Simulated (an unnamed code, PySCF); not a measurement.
C₄H₆AlF, SMILES C=[CH][Al]([CH]=C)[F]. Atoms are numbered in the order given.

```xyz
12

Al     0.0000    -0.0001     0.6887
F      0.0000     0.0000     2.3606
C      1.6955     0.1813    -0.2328
C      1.8636    -0.2194    -1.5064
H      2.5825     0.5872     0.2747
H      2.8263    -0.1457    -2.0292
H      1.0455    -0.6527    -2.0950
C     -1.6955    -0.1813    -0.2328
C     -1.8636     0.2194    -1.5064
H     -2.5825    -0.5871     0.2747
H     -2.8262     0.1457    -2.0292
H     -1.0455     0.6527    -2.0949
```

Geometry: B3LYP-D3(BJ)/def2-SVP. The structure was generated by enumeration; whether it is a known compound was not checked. Other conformers were not sampled.

Two levels are set side by side: PBE-D3(BJ)/def2-SVP (unnamed code) and B3LYP-D3(BJ)/def2-SVP (unnamed code). Each level has its own optimised geometry; the coordinates shown are those of the second. Frequencies come from the Hessian of PySCF at each geometry. Differences are taken from unrounded values.

```
quantity                            B3LYP-D3(BJ)
----------------------------------  ------------
mean bond length (Å)                       1.348
bond Al1–F2 (Å)                            1.672
bond Al1–C3 (Å)                            1.938
bond Al1–C8 (Å)                            1.938
bond C3–C4 (Å)                             1.346
bond C8–C9 (Å)                             1.346
bond C3–H5 (Å)                             1.100
bond C4–H6 (Å)                             1.098
bond C4–H7 (Å)                             1.097
bond C8–H10 (Å)                            1.100
bond C9–H11 (Å)                            1.098
bond C9–H12 (Å)                            1.097
highest harmonic wavenumber (cm⁻¹)          3184
mean harmonic wavenumber (cm⁻¹)             1264
zero-point energy (kcal/mol)               54.19
```

Q: What does PBE-D3(BJ) give, and how far is it from B3LYP-D3(BJ)? (An estimate is asked for; the answer gives what the named calculation found.)

A: 
| quantity | PBE-D3(BJ) | PBE-D3(BJ) minus B3LYP-D3(BJ) |
|---|---|---|
| mean bond length (Å) | 1.357 | 0.009 |
| bond Al1–F2 (Å) | 1.684 | 0.012 |
| bond Al1–C3 (Å) | 1.947 | 0.009 |
| bond Al1–C8 (Å) | 1.947 | 0.009 |
| bond C3–C4 (Å) | 1.354 | 0.008 |
| bond C8–C9 (Å) | 1.354 | 0.008 |
| bond C3–H5 (Å) | 1.107 | 0.008 |
| bond C4–H6 (Å) | 1.106 | 0.008 |
| bond C4–H7 (Å) | 1.105 | 0.008 |
| bond C8–H10 (Å) | 1.107 | 0.008 |
| bond C9–H11 (Å) | 1.106 | 0.008 |
| bond C9–H12 (Å) | 1.105 | 0.008 |
| highest harmonic wavenumber (cm⁻¹) | 3118 | -66 |
| mean harmonic wavenumber (cm⁻¹) | 1229 | -35 |
| zero-point energy (kcal/mol) | 52.70 | -1.49 |

Exact exchange shortens and stiffens bonds; PBE has none. Differences between two approximate levels are no errors against the true value.
